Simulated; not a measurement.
Calculated with an electronic-structure code (gas phase, PBE0-D4/def2-TZVP geometries, no zero-point term in ΔE). CBS: MP2 limit from def2 TZ/QZ plus the TZ coupled-cluster correction, frozen cores. This one scheme is used for every species. DFT in def2-TZVPP. B3LYP here is the variant with VWN-RPA as its local correlation; programs differ in this. Each species was taken in one conformer, which may not be the lowest.

Consider the ligand exchange at a B–Cl bond: `CCB(S)Cl` + silanol → `CCB(S)O[SiH3]` + HCl.

`CCB(S)Cl`:

Z-matrix (Å, degrees):
```
C
C 1 1.526
H 1 1.092 2 111.2
H 1 1.091 2 111.2 3 119.7
H 1 1.092 2 111.1 3 -120.0
B 2 1.564 1 116.1 3 -62.9
H 2 1.101 1 109.2 3 178.3
H 2 1.095 1 110.4 3 63.2
Cl 6 1.764 2 120.6 1 -35.4
S 6 1.792 2 124.7 1 146.8
H 10 1.344 6 96.7 2 -2.7
```

`O[SiH3]`:

Cartesian coordinates in Å:
```
O -0.463 0.619 -1.022
Si 0.237 -0.046 0.313
H -1.162 0.127 -1.453
H -0.754 -0.265 1.402
H 1.267 0.921 0.756
H 0.874 -1.356 0.005
```

`CCB(S)O[SiH3]`:

Z-matrix (Å, degrees):
```
C
C 1 1.523
H 1 1.092 2 111.6
H 1 1.092 2 111.3 3 120.4
H 1 1.092 2 111.2 3 -120.4
B 2 1.572 1 115.0 3 -179.9
H 2 1.098 1 110.3 3 -57.4
H 2 1.098 1 110.4 3 57.4
O 6 1.356 2 120.2 1 0.7
S 6 1.829 2 121.5 1 -179.4
Si 9 1.648 6 139.2 2 179.5
H 10 1.342 6 95.8 2 -0.1
H 11 1.485 9 111.0 6 3.0
H 11 1.482 9 108.0 6 -117.7
H 11 1.482 9 107.8 6 123.5
```

HCl:

```xyz
2

Cl    0.023   -0.637   -0.048
H    -0.023    0.637    0.048
```

```json
{"level": "PBE-D4", "ΔE (kJ/mol)": "-29.2", "difference from CCSD(T)/CBS": "7.1"}
{"level": "r2SCAN-D4", "ΔE (kJ/mol)": "-34.0", "difference from CCSD(T)/CBS": "2.3"}
{"level": "PBE0-D4", "ΔE (kJ/mol)": "-32.6", "difference from CCSD(T)/CBS": "3.7"}
{"level": "B3LYP-D4", "ΔE (kJ/mol)": "-40.7", "difference from CCSD(T)/CBS": "-4.4"}
{"level": "ωB97X-V", "ΔE (kJ/mol)": "-36.5", "difference from CCSD(T)/CBS": "-0.2"}
{"level": "ωB97M-V", "ΔE (kJ/mol)": "-36.3", "difference from CCSD(T)/CBS": "0.0"}
{"level": "B2PLYP", "ΔE (kJ/mol)": "-35.4", "difference from CCSD(T)/CBS": "0.9"}
{"level": "PBE", "ΔE (kJ/mol)": "-25.7", "difference from CCSD(T)/CBS": "10.6"}
{"level": "r2SCAN", "ΔE (kJ/mol)": "-32.6", "difference from CCSD(T)/CBS": "3.7"}
{"level": "PBE0", "ΔE (kJ/mol)": "-29.3", "difference from CCSD(T)/CBS": "7.0"}
{"level": "B3LYP", "ΔE (kJ/mol)": "-35.6", "difference from CCSD(T)/CBS": "0.7"}
{"level": "HF/def2-TZVPP", "ΔE (kJ/mol)": "-45.5", "difference from CCSD(T)/CBS": "-9.2"}
{"level": "MP2/def2-TZVPP", "ΔE (kJ/mol)": "-32.4", "difference from CCSD(T)/CBS": "3.9"}
{"level": "SCS-MP2/def2-TZVPP", "ΔE (kJ/mol)": "-35.8", "difference from CCSD(T)/CBS": "0.5"}
{"level": "CCSD/def2-TZVPP", "ΔE (kJ/mol)": "-40.5", "difference from CCSD(T)/CBS": "-4.2"}
{"level": "CCSD(T)/def2-TZVPP", "ΔE (kJ/mol)": "-38.5", "difference from CCSD(T)/CBS": "-2.2"}
{"level": "HF/def2-QZVPP", "ΔE (kJ/mol)": "-46.8", "difference from CCSD(T)/CBS": "-10.5"}
{"level": "MP2/def2-QZVPP", "ΔE (kJ/mol)": "-31.5", "difference from CCSD(T)/CBS": "4.8"}
{"level": "SCS-MP2/def2-QZVPP", "ΔE (kJ/mol)": "-34.9", "difference from CCSD(T)/CBS": "1.4"}
{"level": "HF/CBS(def2)", "ΔE (kJ/mol)": "-46.9", "difference from CCSD(T)/CBS": "-10.6"}
{"level": "MP2/CBS(def2)", "ΔE (kJ/mol)": "-30.1", "difference from CCSD(T)/CBS": "6.2"}
{"level": "CCSD/CBS(def2)", "ΔE (kJ/mol)": "-38.3", "difference from CCSD(T)/CBS": "-2.0"}
{"level": "CCSD(T)/CBS", "ΔE (kJ/mol)": "-36.3", "difference from CCSD(T)/CBS": "0"}
```

Largest T1 diagnostic among the species: 0.012.

In def2-TZVPP, CCSD(T) changes the Hartree–Fock value by +6.9 kJ/mol (the triples alone add +2.0 kJ/mol) and MP2 changes it by +13.1 kJ/mol. From PBE to PBE0 (25 % exact exchange), in def2-TZVPP and without D4, ΔE moves by −3.6 kJ/mol. The D4 term adds −5.1 kJ/mol with B3LYP and −3.3 kJ/mol with PBE0; it sums over pairs of atoms, weighted by their polarisabilities, and B3LYP, whose exchange is more repulsive, gets the larger term.

CCSD(T)/CBS has its own doubt, a few kJ/mol and more with outer-core shells, so smaller differences from it don't rank the levels.

Wall-clock times of runs on species here (2 to 15 atoms): CCSD(T)/def2-QZVPP single point, 0.95 s on 2 threads; B3LYP-D4/def2-TZVPP single point (4 runs), 0.25 to 5.5 s each on 2 to 4 threads, plus one NVIDIA H100 GPU for one of the runs; r2SCAN-D4/def2-TZVPP single point (4 runs), 0.6 to 5.5 s each on 2 to 4 threads, plus one NVIDIA H100 GPU for one of the runs; wB97M-V/def2-TZVPP single point (4 runs), 0.8 to 13 s each on 2 to 4 threads, plus one NVIDIA H100 GPU for one of the runs; CCSD(T)/def2-TZVPP single point (4 runs), 0.25 s to 2.6 min each on 2 to 4 threads, plus one NVIDIA H100 GPU for one of the runs; PBE0-D4/def2-TZVP vibrational analysis (3 runs), 1.5 s to 2.8 min each on 2 to 4 threads. They ran on AMD EPYC 7R13 or Arm Neoverse V1 (where recorded). Some hosts and some GPUs were shared, so the times are rough. The program was a development build.
